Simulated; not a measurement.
Reaction (substitution at a C–B bond): `C=CB(C)Cl` + `CB(O)Br` → `COB(C)Br` + `C=CBCl`

Computed with an electronic-structure code on PBE0-D4/def2-TZVP structures; ΔE is electronic, products minus reactants. CCSD(T)/CBS is the MP2 limit (def2-TZVPP, def2-QZVPP) plus CCSD(T) − MP2 in def2-TZVPP, frozen cores. Functionals use def2-TZVPP. For Br outer-core shells are correlated without core-valence functions, which leaves a few kJ/mol of doubt a bond. Scalar relativity is left out up to krypton. One conformer a species, not always the lowest.

`C=CB(C)Cl`:

Cartesian coordinates in Å:
```
C -0.876 -1.912 -0.312
C -0.042 -0.880 -0.452
B -0.110 0.423 0.380
C 0.870 1.616 0.179
Cl -1.392 0.597 1.590
H -1.677 -1.887 0.420
H -0.792 -2.812 -0.914
H 0.745 -0.962 -1.201
H 1.810 1.321 -0.292
H 0.387 2.334 -0.499
H 1.077 2.162 1.102
```

`CB(O)Br`:

```xyz
8

C     0.098   -0.718    0.761
B    -0.106    0.368   -0.332
O     0.734    0.500   -1.373
Br   -1.625    1.593   -0.213
H     0.981   -1.329    0.565
H     0.201   -0.254    1.746
H    -0.778   -1.369    0.823
H     0.496    1.209   -1.978
```

`COB(C)Br`:

Cartesian coordinates in Å:
```
C 1.773 -0.062 0.846
O 0.564 -0.495 0.257
B -0.437 0.258 -0.209
C -1.710 -0.394 -0.825
Br -0.340 2.213 -0.129
H 2.600 -0.524 0.305
H 1.871 1.024 0.814
H 1.794 -0.401 1.883
H -1.643 -1.483 -0.838
H -1.871 -0.035 -1.846
H -2.600 -0.102 -0.259
```

`C=CBCl`:

Z-matrix (Å, degrees):
```
C
C 1 1.337
H 1 1.086 2 120.8
H 1 1.086 2 122.7 3 180.0
B 2 1.531 1 119.9 3 0.0
H 2 1.088 1 118.9 3 180.0
Cl 5 1.750 2 121.0 1 180.0
H 5 1.194 2 121.9 1 -0.0
```

```tsv
level	ΔE (kcal/mol)	difference from CCSD(T)/CBS
BLYP-D4	22.1	-2.1
r2SCANh-D4	25.0	0.8
ωB97X-V	23.3	-0.9
B2PLYP	23.0	-1.2
PBE	23.7	-0.5
BHLYP	22.5	-1.7
MP2/def2-SVP	24.3	0.1
HF/def2-TZVPP	21.1	-3.1
HF/CBS(def2)	21.0	-3.2
CCSD/CBS(def2)	24.1	-0.1
CCSD(T)/CBS	24.2	0
```

Largest T1 diagnostic among the species: 0.012.

Leaving LDA and LC-ωPBE aside and taking each functional with its dispersion term where it has one, the values, not all of them listed here, spread over 3.3 kcal/mol, from BLYP-D4 to B97M-V. LDA lies +1.1 kcal/mol from PBE without D4. At CCSD(T), def2-SVP lies −1.6 kcal/mol from the extrapolated value and def2-TZVPP −0.6 kcal/mol.

CCSD(T)/CBS has its own doubt, a few kJ/mol and more with outer-core shells, so smaller differences from it don't rank the levels.

Wall times of runs on species here (8 to 11 atoms): BLYP-D4/def2-TZVPP single point (4 runs), 1.7 to 4 s each; PBE0-D4/def2-TZVPP single point (4 runs), 2.3 to 5.5 s each; CCSD(T)/def2-SVP single point (4 runs), 2.1 to 19 s each; B97M-V/def2-TZVPP single point (4 runs), 6.5 to 19 s each; PBE0-D4/def2-TZVP relaxation (4 runs), 14 to 82 s each; PBE0-D4/def2-TZVP vibrational analysis (4 runs), 76 s to 5.1 min each. They ran on 2 to 4 threads of Arm Neoverse V2 (where recorded). Some hosts were shared with other jobs. The program was a development build.
